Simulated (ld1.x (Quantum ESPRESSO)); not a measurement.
# francium: PAW pseudisation with PBEsol, scalar-relativistic reference atom.

The input file (ld1.x (Quantum ESPRESSO) 7.5):

```
&input
   title='Fr', zed=87., rel=1, dft='PBESOL', iswitch=3,
   config='[Rn] 6d-2 7s1 7p0',
   nld=3, rlderiv=5.35, eminld=-2.0, emaxld=5.0, deld=0.02
 /
 &inputp
   pseudotype=3, lpaw=.true., tm=.true., lloc=-2, rcloc=3.30,
   nlcc=.false.,
   which_augfun='PSQ', rmatch_augfun=3.35,
   file_pseudopw='Fr.UPF', file_wfcaegen='ae.wfc', file_wfcncgen='nc.wfc', file_beta='beta', file_chi='chi', file_wfcusgen='us.wfc'
 /
6
7S  1  0   1.00   0.00  4.10  4.60  0.0
7S  1  0   0.00   2.00  4.10  4.60  0.0
7P  2  1   0.00   0.00  3.95  4.35  0.0
7P  2  1   0.00   0.25  3.95  4.35  0.0
6D  3  2  -2.00   0.05  3.75  4.95  0.0
6D  3  2  -2.00   2.55  3.75  4.95  0.0
 &test
   configts(1)='7s1 7p0'
 /
```

Command:

```bash
ld1.x < Fr.in > Fr.out
```

Resulting log (shortened: banner, matrices, multipoles, cross overlaps and the repeated all-electron block are left out):

```
[... start of the log left out ...]

      Integrated core pseudo-charge :   1.90
      Wfc-us  7S rcutus= 4.637  Estimated cut-off energy=     5.74 Ry
      Wfc-us  7S rcutus= 4.637  Estimated cut-off energy=     5.86 Ry
      Wfc-us  7P rcutus= 4.302  Estimated cut-off energy=     8.90 Ry
      Wfc-us  7P rcutus= 4.302  Estimated cut-off energy=     3.83 Ry
      Wfc-us  6D rcutus= 4.998  Estimated cut-off energy=     4.63 Ry
      Wfc-us  6D rcutus= 4.998  Estimated cut-off energy=     7.53 Ry

     Required augmentation: PSQ   radius:    3.350000

     Q pseudized with Bessel functions
     Expected ecutrho=      37.7480 due to l1=  2   l2=  2

     Estimated PAW energy = -843.452192 Ryd

     ------------------- End of pseudopotential generation -------------------

     Computing logarithmic derivative in   5.35409

       Warning: n=1, l=0 expected 0 nodes, found 1
       Setting wfc to zero for this iteration
       (This warning will only be printed once per wavefunction)

       Zero norm: self consistency problem; state:  1 (l=  0, j=0.0)
       Zero norm: self consistency problem; state:  1 (l=  0, j=0.0)
       Zero norm: self consistency problem; state:  1 (l=  0, j=0.0)

 %%%%%%%%%%%%%%%%%%%%%%%%%%%%%%%%%%%%%%%%%%%%%%%%%%%%%%%%%%%%%%%%%%%%%%%%%%%%%%
     Error in routine run_pseudo (1):
     Errors in PS-KS equation
 %%%%%%%%%%%%%%%%%%%%%%%%%%%%%%%%%%%%%%%%%%%%%%%%%%%%%%%%%%%%%%%%%%%%%%%%%%%%%%

     stopping ...
```

The run stopped because the pseudo-atom solver did not find the valence states with the expected number of nodes, which is the usual sign of a ghost state.

The run took about 0.56 s on one core of a shared server CPU.
